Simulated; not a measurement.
Cost and result up the ladder for (Me2Al-mu-NCS)2 (C6H12Al2N2S2) (24 atoms). Charge 0, multiplicity 1. Geometry: PBE-D4/def2-SVP.

```xyz
24

Al    1.104    0.921    0.366
C     2.408    0.275    1.680
C     1.102    2.663   -0.535
N     0.755   -0.518   -0.985
C     1.444   -0.990   -1.887
S     2.325   -1.595   -3.043
Al   -1.106   -0.920   -0.360
C    -2.387   -0.246   -1.684
C    -1.131   -2.674    0.518
N    -0.749    0.503    1.003
C    -1.431    0.962    1.917
S    -2.304    1.551    3.088
H     3.435    0.258    1.256
H     2.439    0.933    2.574
H     2.176   -0.752    2.030
H     1.037    3.496    0.198
H     2.034    2.819   -1.119
H     0.248    2.770   -1.236
H    -3.418   -0.218   -1.269
H    -2.135    0.781   -2.022
H    -2.419   -0.897   -2.585
H    -1.077   -3.500   -0.224
H    -0.282   -2.802    1.221
H    -2.068   -2.821    1.097
```

The program on 2 threads of AMD EPYC 7R13 on a shared host and a share (18 GiB) of an NVIDIA H100 80GB HBM3. Times are rough, and most runs start from the orbitals of an earlier one. CAM-B3LYP-D4/def2-TZVP serves as the yardstick here, not as an exact answer. Differences are given only for rows in sets of like size (and for xTB, whose basis is part of the method), since another set adds its own error. Binding counts from free atoms at the same level (Al doublet, C triplet, N quartet, S triplet, H doublet; other spins of the atoms weren't run), without zero-point energy or a counterpoise term.

B3LYP takes the VWN-RPA correlation. Correlated methods freeze 28 core orbitals. The rows differ in basis, and correlated rows in double-zeta sets carry the largest basis error. Single mean-field runs in def2-TZVP are fitted with def2-universal-jkfit.

Correlated methods converge slowly with the basis, most of all in double-zeta sets.

```json
{"level": "CAM-B3LYP-D4/def2-TZVP", "functions": "468", "binding energy per atom (eV)": "4.16", "difference from CAM-B3LYP-D4/def2-TZVP (eV)": "0.00"}
{"level": "HF/6-31G", "functions": "148", "binding energy per atom (eV)": "2.71", "difference from CAM-B3LYP-D4/def2-TZVP (eV)": "–"}
{"level": "B3LYP-D4/6-31G", "functions": "148", "binding energy per atom (eV)": "3.97", "difference from CAM-B3LYP-D4/def2-TZVP (eV)": "–"}
{"level": "PBE-D4/def2-TZVP", "functions": "468", "binding energy per atom (eV)": "4.27", "difference from CAM-B3LYP-D4/def2-TZVP (eV)": "0.12"}
{"level": "r2SCAN-D4/def2-TZVP", "functions": "468", "binding energy per atom (eV)": "4.18", "difference from CAM-B3LYP-D4/def2-TZVP (eV)": "0.03"}
{"level": "MP2/def2-TZVP", "functions": "468", "binding energy per atom (eV)": "4.09", "difference from CAM-B3LYP-D4/def2-TZVP (eV)": "-0.07"}
{"level": "CCSD(T)/def2-SVP", "functions": "244", "binding energy per atom (eV)": "3.94", "difference from CAM-B3LYP-D4/def2-TZVP (eV)": "–"}
{"level": "B97M-V/def2-TZVP (with forces)", "functions": "468", "binding energy per atom (eV)": "4.18", "difference from CAM-B3LYP-D4/def2-TZVP (eV)": "0.03"}
{"level": "PBE0-D4/def2-SVP", "functions": "244", "binding energy per atom (eV)": "4.21", "difference from CAM-B3LYP-D4/def2-TZVP (eV)": "–"}
{"level": "PBE0-D4/def2-TZVP (with forces)", "functions": "468", "binding energy per atom (eV)": "4.18", "difference from CAM-B3LYP-D4/def2-TZVP (eV)": "0.02"}
{"level": "PBE-D4/def2-SVP", "functions": "244", "binding energy per atom (eV)": "4.30", "difference from CAM-B3LYP-D4/def2-TZVP (eV)": "–"}
```

(1) Estimate how long each takes.

## Answers

(1) HF/6-31G 2.2 s; B3LYP-D4/6-31G 3.5 s; PBE0-D4/def2-SVP 4.3 s; PBE-D4/def2-SVP 5.5 s; r2SCAN-D4/def2-TZVP 6 s; CAM-B3LYP-D4/def2-TZVP 6 s; MP2/def2-TZVP 6.5 s; PBE-D4/def2-TZVP 7 s; PBE0-D4/def2-TZVP (with forces) 7.5 s; CCSD(T)/def2-SVP 9.5 s; B97M-V/def2-TZVP (with forces) 11 s. On shared hardware such times vary by a factor of up to 3.
